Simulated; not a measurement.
The numbers below are computed, except where a source is named.
Yb II, configuration [Xe] 4f(5/2: 5, 7/2: 8) 6s2 (not the ground configuration). Level of theory: Dirac Kohn-Sham, relativistic LDA (MacDonald-Vosko exchange, VWN5 correlation), spin-unpolarised, spherical densities, finite nucleus; Fermi nuclear charge, rms radius 5.3108 fm (a radial shooting solver on a logarithmic mesh with Libxc functionals).

Spin-orbit splittings of the eigenvalues, e(l+1/2) - e(l-1/2), with zeta = 2 splitting/(2l+1) and mean radii in bohr:

| shell | occ. | splitting (eV) | zeta (eV) | <r> j=l-1/2 | <r> j=l+1/2 |
|---|---|---|---|---|---|
| 2p | 6 | 1034 | 689.5 | 0.06894 | 0.07641 |
| 3p | 6 | 219.7 | 146.5 | 0.2066 | 0.2206 |
| 3d | 10 | 48.26 | 19.31 | 0.1938 | 0.1981 |
| 4p | 6 | 50.09 | 33.39 | 0.4961 | 0.5285 |
| 4d | 10 | 9.187 | 3.675 | 0.5526 | 0.5641 |
| 4f | 13 | 1.399 | 0.3997 | 0.7281 | 0.7428 |
| 5p | 6 | 6.550 | 4.366 | 1.334 | 1.442 |

Run time: the calculation behind this took 0.23 s (wall time) on one thread (processor not recorded).
